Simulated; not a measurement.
Start from `[CH3][Ge]([CH3])([CH3])[Br]` and change one atom or group to get `[CH3][GeH]([CH3])[CH3]`.

PBE0-D4/def2-TZVP geometries, multiplicity 1.

Scalar relativity is left out up to krypton.

| property | `[CH3][Ge]([CH3])([CH3])[Br]` |
| --- | --- |
| HOMO energy (PBE/def2-TZVPP) / eV | -6.48 |
| size of the dipole moment (ωB97M-V/def2-TZVPP) / D | 2.94 |
| HOMO energy (B3LYP/def2-TZVPP) / eV | -7.48 |
| LUMO energy (B3LYP/def2-TZVPP) / eV | 0.20 |
| HOMO–LUMO gap (ωB97M-V/def2-TZVPP) / eV | 12.10 |
| LUMO energy (PBE/def2-TZVPP) / eV | -0.47 |

**Question.** What does the change do to each property? (Best estimate.)

**Answer.** Computed: 
| property | `[CH3][GeH]([CH3])[CH3]` | shift |
| --- | --- | --- |
| HOMO energy (PBE/def2-TZVPP) / eV | -7.03 | -0.55 |
| size of the dipole moment (ωB97M-V/def2-TZVPP) / D | 0.49 | -2.45 |
| HOMO energy (B3LYP/def2-TZVPP) / eV | -8.05 | -0.57 |
| LUMO energy (B3LYP/def2-TZVPP) / eV | 0.75 | 0.55 |
| HOMO–LUMO gap (ωB97M-V/def2-TZVPP) / eV | 12.95 | 0.85 |
| LUMO energy (PBE/def2-TZVPP) / eV | 0.33 | 0.80 |

With PBE0 the HOMO falls by 0.55 eV and the LUMO rises by 0.61 eV, so the gap widens by about 1.16 eV. PBE moves the HOMO by -0.55 eV and ωB97M-V by -0.54 eV. Dipoles are sizes alone; their direction can turn.

B3LYP here is the variant with VWN-RPA as its local correlation; programs differ in this.

Spin–orbit coupling is left out; it splits and shifts lone-pair levels of the heavy atoms by tenths of an eV.

Positive LUMOs are unbound, so they and the gaps depend on the basis.

Wall times of runs on species here (14 atoms): PBE0-D4/def2-TZVPP single point (2 runs), 2.6 to 5.5 s each on 2 to 4 threads, plus one NVIDIA H100 GPU for one of the runs; PBE0-D4/def2-TZVP vibrational analysis (2 runs), 88 s to 2.5 min each on 2 to 4 threads, plus one NVIDIA H100 GPU for one of the runs. They ran on AMD EPYC 7R13 or Intel Xeon Platinum 8488C. The hosts and some GPUs were shared, so the times are rough. The program was a development build.
